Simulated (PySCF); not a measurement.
Job file and geometry (Å, from GFN2-xTB) of an NMR shielding run on `C#[C][Ga-]1([CH2]C)[Cl+][BH2-][Cl+]1`, C4H8BCl2Ga, GIAO PBE0/pcSseg-1 NMR shielding, non-relativistic, gas phase in PySCF; density fitting, a coarse starting grid and PySCF grid level 2 are the driver's defaults:

```
$ OMP_NUM_THREADS=1 python probes_run.py task.json out

{"job": {"kind": "nmr", "xc": "PBE0", "basis": "pcSseg-1"}, "charge": 0, "multiplicity": 1}
C      2.018244     3.276944    -0.539076
C      1.341272     2.285097    -0.414419
Ga     0.264042     0.652512    -0.182810
C     -1.769253     0.464051    -0.339554
C     -2.212205    -0.971873    -0.040140
Cl     1.160056    -0.475024     1.629689
B      1.935436    -1.733759     0.467641
Cl     1.415892    -1.070241    -1.213786
H      2.608978     4.144279    -0.651226
H     -2.086259     0.751485    -1.348015
H     -2.259454     1.159705     0.349894
H     -3.293545    -1.070724    -0.136244
H     -1.744938    -1.674377    -0.733108
H     -1.933788    -1.259027     0.975655
H      3.108810    -1.681897     0.561982
H      1.439113    -2.788206     0.643600
```

Task: What does the program print?

Result: 
```
coarse grid: 65728 points
cycle   1  E = -3026.1737791245  dE =  1.876e-01  |g| = 1.100e+00  |ddm| = 3.858e+00
cycle   2  E = -3026.0866789241  dE =  8.710e-02  |g| = 1.339e+00  |ddm| = 1.774e+00
cycle   3  E = -3026.3105699460  dE = -2.239e-01  |g| = 9.799e-02  |ddm| = 1.111e+00
cycle   4  E = -3026.3102143841  dE =  3.556e-04  |g| = 9.254e-02  |ddm| = 1.338e-01
cycle   5  E = -3026.3123600271  dE = -2.146e-03  |g| = 1.493e-02  |ddm| = 6.651e-02
cycle   6  E = -3026.3124108260  dE = -5.080e-05  |g| = 3.592e-03  |ddm| = 1.516e-02
cycle   7  E = -3026.3124140184  dE = -3.192e-06  |g| = 1.029e-03  |ddm| = 3.614e-03
final grid: 135800 points
cycle   8  E = -3026.3123864423  dE =  1.402e-07  |g| = 1.308e-03  |ddm| = 2.605e-03
cycle   9  E = -3026.3123859824  dE =  4.599e-07  |g| = 1.854e-03  |ddm| = 2.746e-03
cycle  10  E = -3026.3123868648  dE = -8.825e-07  |g| = 2.978e-04  |ddm| = 1.633e-03
cycle  11  E = -3026.3123868866  dE = -2.173e-08  |g| = 4.384e-05  |ddm| = 2.072e-04
cycle  12  E = -3026.3123868871  dE = -4.820e-10  |g| = 5.610e-06  |ddm| = 4.523e-05
converged SCF energy = -3026.3123868871

GIAO shielding tensors (ppm)
atom      isotropic    diamagn.    paramagn.     s11        s22        s33       span
  0 C       85.205     260.053    -174.848      0.757      0.991    253.866    253.109
  1 C       90.417     265.073    -174.656     -9.696     -8.295    289.243    298.939
  2 Ga    1480.218    2637.260   -1157.041   1282.862   1332.082   1825.711    542.848
  3 C      167.132     252.248     -85.116    158.548    161.596    181.252     22.704
  4 C      175.416     246.431     -71.014    168.362    171.154    186.733     18.372
  5 Cl     914.432    1149.654    -235.222    679.548    995.811   1067.936    388.388
  6 B      104.629     185.702     -81.073     97.648     99.094    117.144     19.496
  7 Cl     915.125    1149.503    -234.377    679.738    996.729   1068.910    389.173
  8 H       29.808      32.901      -3.093     24.237     24.477     40.711     16.475
  9 H       30.436      30.029       0.408     25.401     28.884     37.023     11.622
 10 H       30.421      30.160       0.261     25.316     28.900     37.046     11.730
 11 H       30.147      27.203       2.943     24.560     27.258     38.622     14.063
 12 H       30.137      29.980       0.157     24.755     30.362     35.295     10.540
 13 H       30.155      30.054       0.101     24.850     30.211     35.403     10.553
 14 H       27.567      28.037      -0.470     23.059     27.074     32.568      9.508
 15 H       27.638      27.987      -0.349     23.399     27.113     32.402      9.003
```

Relativistic effects, spin–orbit coupling among them, are left out; they matter for Ga and for the light atoms bonded to it.

Size and cost of the density-fitted run: 214 basis functions, 79 s wall time on 1 thread of an Arm Neoverse N1, shared host; peak memory 1.1 GiB.
